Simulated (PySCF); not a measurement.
Job file and geometry (Å, from GFN2-xTB) of an NMR shielding run on SMILES CCC[AsH][SiH2]C, C$_{4}$H$_{13}$AsSi, GIAO PBE0/pcSseg-1 NMR shielding, non-relativistic, gas phase in PySCF; density fitting, a coarse starting grid and PySCF grid level 2 are the driver's defaults:

```
$ OMP_NUM_THREADS=1 python probes_run.py task.json out

{"job": {"kind": "nmr", "xc": "PBE0", "basis": "pcSseg-1"}, "charge": 0, "multiplicity": 1}
C     -1.447684     1.239728    -0.370689
C     -2.221875    -0.070471    -0.392891
C     -1.303510    -1.278920    -0.539764
As     0.035205    -1.412608     0.937345
Si     1.894923    -0.497396    -0.149671
C      2.436514     1.101734     0.731440
H     -2.126098     2.089439    -0.325661
H     -0.797583     1.271449     0.506706
H     -0.831130     1.335444    -1.262702
H     -2.792280    -0.163210     0.537156
H     -2.939697    -0.055116    -1.219203
H     -0.799149    -1.250892    -1.509948
H     -1.910551    -2.189994    -0.514097
H      0.457165    -2.804629     0.539314
H      1.643843    -0.180292    -1.570871
H      3.046902    -1.417378    -0.140958
H      1.687383     1.883825     0.640505
H      2.594642     0.921034     1.792381
H      3.363178     1.487504     0.319312
```

Q: Write the output of this run.

A: 
```
coarse grid: 66600 points
cycle   1  E = -2684.7045525186  dE = -6.526e-01  |g| = 7.871e-01  |ddm| = 3.803e+00
cycle   2  E = -2684.6855801825  dE =  1.897e-02  |g| = 6.873e-01  |ddm| = 8.335e-01
cycle   3  E = -2684.7621345197  dE = -7.655e-02  |g| = 1.331e-01  |ddm| = 6.037e-01
cycle   4  E = -2684.7665207697  dE = -4.386e-03  |g| = 3.684e-02  |ddm| = 1.670e-01
cycle   5  E = -2684.7668532618  dE = -3.325e-04  |g| = 8.462e-03  |ddm| = 3.864e-02
cycle   6  E = -2684.7668721078  dE = -1.885e-05  |g| = 1.508e-03  |ddm| = 9.464e-03
cycle   7  E = -2684.7668726395  dE = -5.317e-07  |g| = 4.166e-04  |ddm| = 2.022e-03
final grid: 139672 points
cycle   8  E = -2684.7669151196  dE = -7.770e-08  |g| = 4.662e-04  |ddm| = 2.107e-03
cycle   9  E = -2684.7669151052  dE =  1.443e-08  |g| = 5.405e-04  |ddm| = 1.074e-03
cycle  10  E = -2684.7669151737  dE = -6.849e-08  |g| = 4.288e-05  |ddm| = 5.550e-04
cycle  11  E = -2684.7669151742  dE = -4.816e-10  |g| = 1.020e-05  |ddm| = 5.087e-05
converged SCF energy = -2684.7669151742

GIAO shielding tensors (ppm)
atom      isotropic    diamagn.    paramagn.     s11        s22        s33       span
  0 C      168.689     250.787     -82.098    159.663    165.227    181.178     21.515
  1 C      159.923     246.975     -87.052    152.464    156.044    171.260     18.795
  2 C      158.453     247.967     -89.513    143.957    164.266    167.137     23.180
  3 As    1805.404    2877.895   -1072.491   1689.288   1708.607   2018.318    329.029
  4 Si     382.963     880.100    -497.137    325.559    385.114    438.216    112.657
  5 C      191.535     252.829     -61.294    184.104    190.996    199.507     15.403
  6 H       30.418      29.535       0.882     25.470     27.478     38.305     12.835
  7 H       30.763      33.116      -2.353     25.753     32.115     34.422      8.669
  8 H       30.993      32.303      -1.310     27.030     29.908     36.042      9.012
  9 H       30.204      30.313      -0.109     25.739     28.381     36.493     10.753
 10 H       29.767      28.956       0.811     24.208     27.599     37.492     13.284
 11 H       29.619      31.616      -1.998     23.895     29.094     35.867     11.972
 12 H       29.632      30.264      -0.632     22.678     28.577     37.641     14.963
 13 H       29.014      30.708      -1.694     21.454     24.289     41.299     19.846
 14 H       27.251      30.033      -2.782     23.861     25.974     31.917      8.056
 15 H       27.037      29.206      -2.169     22.486     25.542     33.082     10.596
 16 H       31.236      32.224      -0.989     25.875     30.847     36.986     11.112
 17 H       31.464      29.920       1.544     26.604     29.496     38.292     11.689
 18 H       31.399      28.302       3.098     26.192     27.680     40.326     14.134
```

Relativistic effects, spin–orbit coupling among them, are left out; they matter for As and for the light atoms bonded to it.

Size and cost of the density-fitted run: 198 basis functions, 54 s wall time on 1 thread of an Arm Neoverse N1, shared host; peak memory 0.83 GiB.
